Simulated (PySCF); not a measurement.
**Relativistic effects on the NMR shieldings of Hf(C5H4SH)Cl3, C₅H₅Cl₃HfS**

Cartesian coordinates in Å; atom numbers follow the order of the lines, from 1:
```xyz
15

Hf   -0.3914    0.0213   -1.3207
C     0.2849   -0.8232    0.9168
S     0.5687   -2.5506    1.0876
C    -0.9894   -0.2106    1.0703
C    -0.8364    1.1779    0.8325
C     0.5231    1.4239    0.5248
C     1.2195    0.1932    0.5837
H     1.5640   -2.6201    0.1757
H    -1.9172   -0.7290    1.3066
H    -1.6319    1.9224    0.8538
H     0.9560    2.3883    0.2616
H     2.2790    0.0394    0.3863
Cl    1.4160   -1.0662   -2.3964
Cl   -0.7444    2.0069   -2.5315
Cl   -2.3334   -1.2499   -1.7070
```

Method: GIAO shieldings at PBE0/pcSseg-1 (x2c-TZVPall-2c with s functions decontracted on Hf, pcSseg-1 with s functions decontracted on Cl, pcSseg-1 with s functions decontracted on S), no solvent, finite nuclei, PBE0-D3(BJ)/def2-SVP geometry; PySCF 2.14.0.

Equivalent atoms are averaged.

Isotropic shieldings, spin-free X2C:
```
         atoms  σ (ppm)
           Hf1     4532
Cl13/Cl14/Cl15    574.4
            S3    528.6
            C2     59.3
         C4/C7     63.8
         C5/C6     65.7
            H8    27.32
        H9/H12    24.77
       H10/H11    24.84
```

(1) Give the shieldings of the two-component calculation and the changes.

(2) How much does spin–orbit coupling lower the total energy, and what happens to the HOMO–LUMO gap?

## Answers

(1) 
```csv
atoms,place against the nearest atom past Zn,spin change,"σ, full (ppm)"
Hf1,itself,+3171,7703
Cl13/Cl14/Cl15,bonded,+33.3,607.7
S3,2 bonds away,+24.6,553.3
C2,bonded,+1.6,61.0
C4/C7,bonded,+0.3,64.1
C5/C6,bonded,-0.5,65.2
H8,3 bonds away,+0.38,27.70
H9/H12,2 bonds away,-0.01,24.76
H10/H11,2 bonds away,+0.05,24.88
```

Spin change: spin–orbit X2C less spin-free X2C; at a heavy nucleus it also holds the spin-dependent field terms, which shield all compounds of the element alike (a few ppm at F already). Among H and C the largest spin change is at C2 (bonded): shielded by 1.6 ppm, so its chemical shift falls against a spin-free estimate.

(2) With screened-nuclear spin–orbit coupling the energy falls by 267.2 eV, nearly all of it in the cores of the heavy atoms; the gap goes from 5.30 to 5.22 eV.

Of two timed runs behind this (inputs of 15 atoms), the shorter needed 5.6 min of wall time and the longer 26 min, on one thread of Arm Neoverse V2. The hosts were shared with other jobs.
